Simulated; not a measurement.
Species: Ca3+. Configuration: [Ne] 3s2 3p5 (the NIST ground configuration). Method: scalar-relativistic Kohn-Sham, OLYP, spin-unpolarised, spherical densities, finite nucleus; Fermi nuclear charge, rms radius 3.4776 fm; computed with a radial shooting solver on a logarithmic mesh with Libxc functionals.

Normalised radial functions P(r) = r R(r), r in bohr:

```
   r/bohr * 3p (the largest magnitude, 0.987, reaches the edge; | marks zero)
 0.003556                             *
 0.004485                             *
 0.005701                             *
  0.00719                             *
 0.009067                             *
  0.01153                             *
  0.01454                             *
  0.01833                             |*
   0.0233                             |*
  0.02939                             | *
  0.03706                             | *
  0.04712                             |  *
  0.05942                             |    *
  0.07494                             |      *
  0.09526                             |        *
   0.1201                             |          *
   0.1515                             |            *
   0.1926                             |             *
   0.2429                             |            *
   0.3063                             |        *
   0.3894                             | *
   0.4911                       *     |
   0.6193             *               |
   0.7873     *                       |
   0.9929  *                          |
    1.252    *                        |
    1.592          *                  |
    2.007                  *          |
    2.532                       *     |
    3.218                           * |
    4.059                             *
```

3p: eigenvalue -59.841 eV, 1 radial node at r = 0.418 bohr, <r> = 1.20 bohr, 90 % of the charge inside 1.83 bohr.

Run time: the run behind this took 0.06 s on one thread (processor not recorded).
